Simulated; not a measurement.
Fr+, 86 electrons, occupied as [Rn]. Method: scalar-relativistic Kohn-Sham, exchange-only r2SCAN, spin-polarised, spherical densities, finite nucleus; meta-GGA in the generalised Kohn-Sham scheme; Fermi nuclear charge, rms radius 5.6951 fm; computed with a radial shooting solver on a logarithmic mesh with Libxc functionals.

Normalised radial functions P(r) = r R(r), r in bohr:

r              6p
0.001416   0.0025
0.001918   0.0040
0.002579   0.0065
0.003496   0.0105
0.0047     0.0166
0.006319   0.0260
0.008563   0.0401
0.01151    0.0592
0.0156     0.0840
0.02098    0.1095
0.02843    0.1274
0.03822    0.1203
0.05139    0.0698
0.06965   -0.0318
0.09364   -0.1414
0.1269    -0.1731
0.1706    -0.0486
0.2312     0.1726
0.3109     0.2470
0.418      0.0253
0.5665    -0.3137
0.7616    -0.3539
1.032      0.0376
1.388      0.5357
1.881      0.7751
2.529      0.6545
3.4        0.3699
4.608      0.1324
6.195      0.0293

6p: eigenvalue -16.899 eV, 4 radial nodes at r = 0.0641, 0.183, 0.427, 1.01 bohr, <r> = 2.24 bohr, 90 % of the charge inside 3.28 bohr.

The run behind this took 0.36 s of wall time on one thread (processor not recorded).
